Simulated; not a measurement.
The numbers below are computed, except where a source is named.
Problem. A nucleus of charge 96.1 with 95 electrons, configuration [Rn] 5f7 7s2. Code: a radial shooting solver on a logarithmic mesh with Libxc functionals. Model: Dirac Kohn-Sham, BLYP, spin-unpolarised, spherical densities, finite nucleus; open shells fill j = l - 1/2 first; Fermi nuclear charge, rms radius 5.82 fm (estimated from 0.836 A^(1/3) + 0.57 fm). Some entries of the table are withheld. Estimate them.

orbital  occ.  eigenvalue (eV)  r(max) (bohr)
1s1/2       2        -128711.2       0.007496
2s1/2       2              (1)        0.04539
2p1/2       2        -23649.78        0.03195
2p3/2       4        -18884.50        0.04143
3s1/2       2        -6268.339         0.1284
3p1/2       2        -5893.688         0.1184
3p3/2       4        -4783.220         0.1372
3d3/2       4        -4187.021         0.1051
3d5/2       6        -3967.417         0.1100
4s1/2       2        -1645.895         0.2851
4p1/2       2        -1473.360         0.2804
4p3/2       4        -1177.472         0.3163
4d3/2       4              (2)         0.3033
4d5/2       6              (3)         0.3134
4f5/2       6        -486.7060            (4)
4f7/2       8        -472.2257            (5)
5s1/2       2        -381.5067         0.5854
5p1/2       2        -312.0010         0.5993
5p3/2       4        -238.1703         0.6719
5d3/2       4        -135.9211            (6)
5d5/2       6        -124.8997            (7)
6s1/2       2         -64.3735          1.232
6p1/2       2         -43.7126            (8)
6p3/2       4         -31.6347            (9)
5f5/2       6         -15.9763           (10)
5f7/2       1         -14.5597           (11)
7s1/2       2         -11.1558          3.048

Solution. 
(1) 2s1/2 eigenvalue (eV): -24455.79
(2) 4d3/2 eigenvalue (eV): -902.4589
(3) 4d5/2 eigenvalue (eV): -848.8667
(4) 4f5/2 r(max) (bohr): 0.2637
(5) 4f7/2 r(max) (bohr): 0.2681
(6) 5d3/2 r(max) (bohr): 0.7177
(7) 5d5/2 r(max) (bohr): 0.7409
(8) 6p1/2 r(max) (bohr): 1.336
(9) 6p3/2 r(max) (bohr): 1.537
(10) 5f5/2 r(max) (bohr): 0.9084
(11) 5f7/2 r(max) (bohr): 0.9267

Timing: the calculation behind this took 0.26 s (wall time) on one thread (processor not recorded).
